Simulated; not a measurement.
Reactions of CH8O2Si2 (`C[SiH](O)[SiH2]O`).

Computed with an electronic-structure code on PBE0-D4/def2-TZVP structures; ΔE is electronic, products minus reactants. CBS: MP2 limit from def2 TZ/QZ plus the TZ coupled-cluster correction, frozen cores. This one scheme is used for every species. For Ge outer-core shells are correlated without core-valence functions, which leaves a few kJ/mol of doubt a bond. Scalar relativity is left out up to krypton. Each species was taken in one conformer, which may not be the lowest.

(1) Order these by ΔE at CCSD(T)/CBS, lowest first. (Best estimate.)
A. `C[SiH](O)[SiH2]O` → `CO[SiH](O)[SiH3]`
B. `C[SiH](O)[SiH2]O` → `O[SiH3]` + `C[Si]O`
C. `C[SiH](O)[SiH2]O` + `OPS` → `O[SiH2]PO` + `C[SiH](O)S`
D. `C[SiH](O)[SiH2]O` + H₂ → `O[SiH2][SiH2]O` + CH₄
E. `C[SiH](O)[SiH2]O` + `[NH2][GeH2][F]` → `[NH2][GeH2][SiH2]O` + `C[SiH](O)F`
F. `C[SiH](O)[SiH2]O` + H₂ → `C[SiH](O)[SiH3]` + H₂O
G. `C[SiH](O)[SiH2]O` + `C[Si](O)(O)O` → `C[SiH](O)O[Si](C)(O)O` + `O[SiH3]`

Largest T1 diagnostic: 0.014, for `C[Si]O`.

Results:

(1) G (-35.2 kcal/mol), E (-26.0 kcal/mol), C (-15.8 kcal/mol), D (-4.5 kcal/mol), F (+13.8 kcal/mol), A (+17.3 kcal/mol), B (+40.8 kcal/mol).

Wall-clock times of runs on species here: PBE0-D4/def2-TZVP vibrational analysis (14 runs), 0.15 s to 4.1 min each. They ran on 2 to 4 threads of various AMD EPYC and Arm Neoverse processors (where recorded). Some shared hosts; development build.
